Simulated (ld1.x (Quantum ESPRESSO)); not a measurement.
**Transferability test, TM potential for radon (Rn)**

radon (Rn), norm-conserving Troullier–Martins (Kleinman–Bylander form), made with ld1.x (Quantum ESPRESSO) 7.5 (PBEsol, scalar-relativistic). Core [Xe] 4f14, reference 5d10 6s2 6p5 (charge +1). Waves: 6p (bound): rc 1.70 bohr; 5d (bound): rc 1.00 bohr; 6s (bound): rc 1.65 bohr. Local part: the s channel. Core correction: a·sin(br)/r model core inside 0.50 bohr.

Energies are relative to the spin-unpolarised reference configuration 5d10 6s2 6p5; without spin polarisation the order of configurations can differ from experiment. The frozen-core shift is the all-electron ΔE with the core orbitals held at their reference shape minus the fully relaxed ΔE.

```json
{"valence configuration": "5d10 6s2 6p6", "charge": "0", "ΔE all-electron (eV)": "-11.781", "error AE − PS (meV)": "+9.3", "frozen-core shift (meV)": "-4.6"}
{"valence configuration": "5d10 6s2 6p4", "charge": "+2", "ΔE all-electron (eV)": "20.430", "error AE − PS (meV)": "-5.6", "frozen-core shift (meV)": "+9.1"}
{"valence configuration": "5d10 6s2 6p5.5", "charge": "+0.5", "ΔE all-electron (eV)": "-6.922", "error AE − PS (meV)": "+4.5", "frozen-core shift (meV)": "-2.8"}
{"valence configuration": "5d9 6s2 6p6", "charge": "+1", "ΔE all-electron (eV)": "41.464", "error AE − PS (meV)": "-223", "frozen-core shift (meV)": "+96"}
{"valence configuration": "5d10 6s1 6p6", "charge": "+1", "ΔE all-electron (eV)": "15.015", "error AE − PS (meV)": "-4.3", "frozen-core shift (meV)": "+1.8"}
```

**Question.** What are ΔE and the potential's error for 5d10 6s2 6p2?

**Answer.** ΔE = 89.870 eV all-electron; the error (AE − PS) is -1.9 meV.

**Question.** What are ΔE and the potential's error for 5d10 6s2 6p3?

**Answer.** ΔE = 50.202 eV all-electron; the error (AE − PS) is -5.3 meV.

Levels in the configuration 5d10 6s2 6p5.5:

```json
{"level": "5d", "all-electron (eV)": "-50.783", "pseudo (eV)": "-50.811"}
{"level": "6s", "all-electron (eV)": "-26.277", "pseudo (eV)": "-26.284"}
{"level": "6p", "all-electron (eV)": "-11.750", "pseudo (eV)": "-11.754"}
```

A variational frozen-core shift is positive and of second order in the change. This column holds negative values, so the frozen-core run of ld1.x carries numerical noise or an error of first order here, and the column gives no more than the rough size of the effect.

Timing: the run behind this took 2 s (wall time) on one thread (processor not recorded).
